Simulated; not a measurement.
Reaction (isomerisation): `C[O][Ti]([SH])([Cl])[Cl]` → `C[S][Ti]([OH])([Cl])[Cl]`

Isolated molecules relaxed with PBE0-D4/def2-TZVP; ΔE leaves out vibrations. CCSD(T)/CBS adds triple-zeta CCSD(T) − MP2 to the extrapolated MP2 energy (def2 sets, frozen cores). Functionals use def2-TZVPP. B3LYP here is the variant with VWN-RPA as its local correlation; programs differ in this. For Ti outer-core shells are correlated without core-valence functions, which leaves a few kJ/mol of doubt a bond. Scalar relativity is left out up to krypton. One conformer a species, not always the lowest.

`C[O][Ti]([SH])([Cl])[Cl]`:

Cartesian coordinates in Å:
```
C 1.546 0.883 0.918
O 0.485 0.245 0.273
Ti -0.662 -0.707 -0.588
S -2.595 0.469 -0.376
Cl -0.101 -0.892 -2.704
Cl -0.870 -2.700 0.313
H 2.316 1.142 0.187
H 1.180 1.793 1.398
H 1.969 0.218 1.675
H -3.269 -0.450 -1.097
```

`C[S][Ti]([OH])([Cl])[Cl]`:

```xyz
10

C     0.146    1.581    1.133
S     1.220    0.182    0.683
Ti   -0.169   -0.912   -0.705
O     0.722   -2.321   -1.210
Cl   -1.998   -1.402    0.412
Cl   -0.678    0.427   -2.375
H    -0.211    2.100    0.244
H    -0.697    1.234    1.729
H     0.752    2.266    1.725
H     0.913   -3.155   -1.636
```

```csv
level,ΔE (kJ/mol),difference from CCSD(T)/CBS
PBE-D4,-23.2,1.4
r2SCAN-D4,-22.0,2.6
B3LYP-D4,-18.7,5.9
ωB97X-V,-19.8,4.8
ωB97M-V,-23.6,1.0
B2PLYP,-16.5,8.1
r2SCAN,-21.6,3.0
PBE0,-20.6,4.0
B3LYP,-13.8,10.8
MP2/def2-TZVPP,-22.4,2.2
CCSD/def2-TZVPP,-16.4,8.2
CCSD(T)/def2-TZVPP,-17.9,6.7
HF/def2-QZVPP,-6.7,17.9
SCS-MP2/def2-QZVPP,-21.7,2.9
MP2/CBS(def2),-29.2,-4.6
CCSD/CBS(def2),-23.2,1.4
CCSD(T)/CBS,-24.6,0
```

Largest T1 diagnostic among the species: 0.025, so the coupled-cluster value is less sure than usual.

In def2-TZVPP, CCSD(T) changes the Hartree–Fock value by −11.3 kJ/mol (the triples alone add −1.4 kJ/mol) and MP2 changes it by −15.8 kJ/mol. The D4 term adds −4.9 kJ/mol with B3LYP and −2.4 kJ/mol with PBE0; it sums over pairs of atoms, weighted by their polarisabilities, and B3LYP, whose exchange is more repulsive, gets the larger term.

CCSD(T)/CBS has its own doubt, a few kJ/mol and more with outer-core shells, so smaller differences from it don't rank the levels.

Wall-clock times of runs on species here (10 atoms): PBE0-D4/def2-TZVPP single point (2 runs), 3.3 to 3.7 s each; r2SCAN-D4/def2-TZVPP single point (2 runs), 3.7 to 4.3 s each; B3LYP-D4/def2-TZVPP single point (2 runs), 4.8 to 5.5 s each; MP2/def2-QZVPP single point (2 runs), 6.5 to 8.5 s each; wB97M-V/def2-TZVPP single point (2 runs), 6.5 to 12 s each; PBE0-D4/def2-TZVP relaxation (2 runs), 54 s to 1.7 min each. They ran on one NVIDIA H100 GPU, with 2 threads of AMD EPYC 7R13. The hosts and some GPUs were shared with other jobs. The program was a development build.
